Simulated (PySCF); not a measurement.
H₂Si (SMILES [SiH2]), triplet, geometry from GFN2-xTB; HF/def2-SV(P) run with PySCF.

This input is right and runs as meant.

Here is a job for PySCF.
```python
from pyscf import gto, scf

mol = gto.Mole()
mol.atom = '''
    Si   -0.001662    0.085384    0.004957
    H    -1.257618   -0.625119    0.012335
    H     1.280882   -0.570254   -0.081733
'''
mol.basis = 'def2-sv(p)'
mol.charge = 0
mol.spin = 2
mol.verbose = 3
mol.build()

mf = scf.UHF(mol)
mf.kernel()
```

It converges to -289.91247 Eh.

Edit:
```diff
 mol.atom = '''
-    Si   -0.001662    0.085384    0.004957
-    H    -1.257618   -0.625119    0.012335
-    H     1.280882   -0.570254   -0.081733
+Si   -0.00166170    0.08538378    0.00495698
+H    -1.25761844   -0.62511866    0.01233517
+H     0.57548310   -0.20965332   -0.03405347
 '''
```

Question: What happens when this is run?

Answer: Atom 3 was placed far too close to atom 1. The run ends without an error, but with the wrong result: -288.79039 Eh against -289.91247 Eh for the correct input (704.1 kcal/mol). Signs: nuclear repulsion 16.82 Eh in place of 10.48 Eh.

Edit:
```diff
 mol.atom = '''
-    Si   -0.001662    0.085384    0.004957
-    H    -1.257618   -0.625119    0.012335
-    H     1.280882   -0.570254   -0.081733
+Si   -0.00166170    0.08538378    0.00495698
+H    -1.25761844   -0.62511866    0.01233517
+H    -1.25761844   -0.62511866    0.01233517
+H     1.28088231   -0.57025423   -0.08173290
 '''
```

Question: What happens when this is run?

Answer: The line of atom 2 was pasted twice. The run stops with an error: `RuntimeError: Electron number 17 and spin 2 are not consistent`.

Edit:
```diff
 mol.charge = 0
-mol.spin = 2
 mol.build()
```

Question: Predict the outcome of the edited job.

Answer: spin was left out for an open shell. The run ends without an error, but with the wrong result: -289.89435 Eh against -289.91247 Eh for the correct input (11.37 kcal/mol). Signs: electrons (alpha, beta) 8, 8 in place of 9, 7; <S^2> 0.00 in place of 2.01.

Edit:
```diff
 mol.atom = '''
-    Si   -0.001662    0.085384    0.004957
-    H    -1.257618   -0.625119    0.012335
-    H     1.280882   -0.570254   -0.081733
+Si   -0.00166170    0.08538378    0.00495698
+H    -1,25761844   -0.62511866    0.01233517
+H     1.28088231   -0.57025423   -0.08173290
 '''
```

Question: What happens when this is run?

Answer: A coordinate of atom 2 has a decimal comma. The run ends without an error, but with the wrong result: -289.82905 Eh against -289.91247 Eh for the correct input (52.34 kcal/mol). Signs: nuclear repulsion 5.13 Eh in place of 10.48 Eh.
